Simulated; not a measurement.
The numbers below are computed, except where a source is named.
Po36+, configuration [Kr] 4d10 4f2.

Level of theory: scalar-relativistic Kohn-Sham, PBE, spin-unpolarised, spherical densities, point nucleus (a radial shooting solver on a logarithmic mesh with Libxc functionals).

Energy parts (eV):
total: -584287.80
kinetic: 668173.32
electron-nucleus: -1392145.69
Hartree: 149065.02
exchange-correlation: -9380.45

Orbitals (lengths in bohr, moments of r in powers of bohr):
orbital  occ.  eigenvalue (eV)  <1/r>
1s          2        -94713.05  105.4
2s          2        -18263.17  24.76
2p          6        -15782.67  21.54
3s          2        -5504.431  9.212
3p          6        -4796.923  8.288
3d         10        -4104.786  7.754
4s          2        -2243.206  4.226
4p          6        -1994.446  3.851
4d         10        -1725.384  3.566
4f          2        -1452.735  3.312

The highest occupied level is 4f at -1452.7 eV. The density falls to 0.001 e/bohr^3 at r = 1.06 bohr. Summed over all electrons, <r^2> = 3.630 bohr^2, which gives a Langevin (diamagnetic) susceptibility term of -2.87 x 10^-6 cm^3/mol. For comparison, the ionisation energy in NIST's Atomic Spectra Database is 1510 eV (theoretical). In exact Kohn-Sham theory the highest level is minus the ionisation energy; the functional's error, spin-orbit coupling or QED terms that a run lacks, the filling of open shells and the uncertainty of a tabulated value can all part the two.

Beside tabulated values, note that spin-unpolarised runs miss the spin-polarisation part of the exchange energy of open shells, and scalar-relativistic runs lack spin-orbit coupling.

Time and hardware: the run behind this took 0.11 s of wall time on one thread (processor not recorded).
